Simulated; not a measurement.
No3+, configuration [Rn] 5f11 6d1 7s1 (not the ground configuration). Method: Dirac Kohn-Sham, LDA (Slater exchange, Perdew-Wang correlation), spin-unpolarised, spherical densities, finite nucleus; open shells fill j = l - 1/2 first; Fermi nuclear charge, rms radius 5.9 fm (estimated from 0.836 A^(1/3) + 0.57 fm); computed with a radial shooting solver on a logarithmic mesh with Libxc functionals.

Radial electron density D(r) = 4 pi r^2 rho(r):

```
   r/bohr * D(r) (the largest magnitude, 202, reaches the edge; | marks zero)
 0.002299 |                         *
 0.002698 |                             *
 0.003141 |                                 *
 0.003686 |                                    *
 0.004291 |                                        *
 0.004996 |                                          *
 0.005862 |                                            *
 0.006825 |                                             *
 0.007945 |                                             *
 0.009324 |                                            *
  0.01085 |                                          *
  0.01264 |                                        *
  0.01483 |                                       *
  0.01726 |                                       *
   0.0201 |                                         *
  0.02358 |                                             *
  0.02746 |                                                  *
  0.03196 |                                                     *
  0.03751 |                                                      *
  0.04367 |                                                    *
  0.05083 |                                                *
  0.05965 |                                            *
  0.06945 |                                             *
   0.0815 |                                                 *
  0.09487 |                                                     *
   0.1104 |                                                     *
   0.1296 |                                               *
   0.1509 |                                       *
   0.1757 |                                   *
   0.2061 |                                     *
     0.24 |                                        *
   0.2794 |                                      *
   0.3278 |                             *
   0.3817 |                    *
   0.4443 |               *
   0.5214 |              *
    0.607 |              *
   0.7067 |            *
   0.8293 |         *
   0.9654 |       *
    1.124 |     *
    1.319 |   *
    1.535 |  *
    1.802 | *
    2.098 |*
    2.442 *
    2.866 *
    3.336 *
    3.884 *
    4.558 *
    5.306 *
    6.177 *
    7.249 *
```

D(r) has 4 maxima, at r = 0.00716, 0.0360, 0.102, 0.246 bohr, and minima at 0.0156, 0.0631, 0.178 bohr, inside which lie 2.14, 10.71, 30.36 electrons.

Run time: the calculation behind this took 0.2 s (wall time) on one thread (processor not recorded).
